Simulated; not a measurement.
Task: These are the eigenvalues of the occupied orbitals of an atom or ion with whole-number occupations (hartree). All-electron calculation, non-relativistic Kohn-Sham, TPSS, spin-polarised, spherical densities, point nucleus; meta-GGA in the generalised Kohn-Sham scheme. Program: a radial shooting solver on a logarithmic mesh with Libxc functionals.

orbital  eigenvalue
1s up     -4759.638
1s down   -4759.578
2s up     -989.6958
2s down   -989.6555
2p up     -966.9030
2p down   -966.8604
3s up     -379.3736
3s down   -379.2848
3p up     -368.6169
3p down   -368.5340
3d up     -349.2187
3d down   -349.1561
4s up     -198.5376

Which element is it, and in what charge state? The configuration may be excited. Open shells, if any, are filled with parallel spins first.

Result: Z = 102, nobelium, charge +73: No73+ in [Ar] 3d10 4s1. The list shows which subshells hold electrons but not how many an open one holds; the 1s level, -4759.6 hartree, gives Z - s = 97.6 by -(Z - s)^2/2, which with screening narrows Z to a few neighbours, and the depths of the outer levels then fix element, charge and occupations together.

The run behind this took 0.1 s on one thread (processor not recorded).
